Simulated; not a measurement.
Species: C2H8B2, SMILES `BCCB` (charge 0, multiplicity 1).

Problem. Give a relaxed geometry from B3LYP-D3(BJ)/def2-TZVP.

Solution. This is not unique; one that fits is the end point of this relaxation, one of several conformers (outside a Z-matrix the atoms follow the SMILES, hydrogens last).
Cartesian coordinates (Å) in one orientation:
```xyz
12

B      1.555     0.743    -0.306
C      0.737    -0.575    -0.235
C     -0.594    -0.548     0.524
B     -1.703     0.408     0.006
H      1.195     1.742     0.245
H      2.584     0.771    -0.912
H      1.418    -1.342     0.166
H      0.583    -0.911    -1.272
H     -1.047    -1.551     0.587
H     -0.430    -0.294     1.582
H     -1.550     1.087    -0.966
H     -2.749     0.469     0.580
```
